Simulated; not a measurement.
Results of a calculation; reference values are marked as such.
The neon ion Ne4+, 6 electrons, occupied as 2s2 2p2 3s2 (not the ground configuration).

Code: a radial shooting solver on a logarithmic mesh with Libxc functionals. Model: Dirac Kohn-Sham, PBE, spin-unpolarised, spherical densities, finite nucleus; open shells are shared between the two j in proportion to 2j + 1; Fermi nuclear charge, rms radius 3.0055 fm.

Energy parts (Ry):
| part | energy |
|---|---|
| total | -92.57463 |
| kinetic | 92.47270 |
| electron-nucleus | -212.26212 |
| Hartree | 36.18105 |
| exchange-correlation | -8.96626 |

Orbitals (lengths in bohr, moments of r in powers of bohr):
orbital,occ.,eigenvalue (Ry),<r^2>,<1/r>
2s1/2,2,-13.24514,0.5096,2.259
2p1/2,0.666667,-12.27936,0.3897,2.258
2p3/2,1.33333,-12.25409,0.3911,2.251
3s1/2,2,-3.97958,3.617,0.7943
3p1/2,0,-3.60852,3.578,0.7683
3p3/2,0,-3.60438,3.586,0.7671
3d3/2,0,-2.91654,3.334,0.7116
3d5/2,0,-2.91578,3.336,0.7112

The highest occupied level is 3s1/2 at -54.145 eV. Summed over all electrons, <r^2> = 9.034 bohr^2, which gives a Langevin (diamagnetic) susceptibility term of -7.15 x 10^-6 cm^3/mol. The density falls to 0.001 e/bohr^3 at r = 3.17 bohr. The electron density at the nucleus is 80.04 e/bohr^3.

Time and hardware: the run behind this took 0.07 s of wall time on one thread (processor not recorded).
